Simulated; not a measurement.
Basis-set extrapolation for `CS[SiH](O)S` (PBE0-D4/def2-TZVP geometry, frozen core, the Gaussian-basis code of the program). Multiplicity 1, RHF reference.

```csv
,def2-TZVPP,def2-QZVPP
HF,-1200.421016,-1200.458323
MP2 correlation,-0.892571,-0.965843
CCSD(T) correlation,-0.988214,not run
```

Energies in hartree. Use E(X) = E(∞) + A·exp(−7.88·√X) for Hartree–Fock and E(X) = E(∞) + B·X^(−2.97) for correlation, with X = 3 and 4, and add CCSD(T) minus MP2 of the smaller set to the MP2 limit.

What is the CCSD(T) energy at the basis-set limit?

HF limit: -1200.458323 + (-0.037307) × 0.13774 = -1200.46346. MP2 limit: -0.965843 + (-0.073272) × 0.74074 = -1.02012. Higher-order term: -0.988214 − (-0.892571) = -0.09564. Total: -1201.57922 hartree, 446.3 kJ/mol below CCSD(T)/def2-TZVPP.

Wall times of runs on this molecule (11 atoms): PBE0-D4/def2-TZVPP single point, 4.1 s; CCSD(T)/def2-TZVPP single point, 3.3 min. They ran on 4 threads of Arm Neoverse V1. The hosts were shared, so the times are rough. The program was a development build.
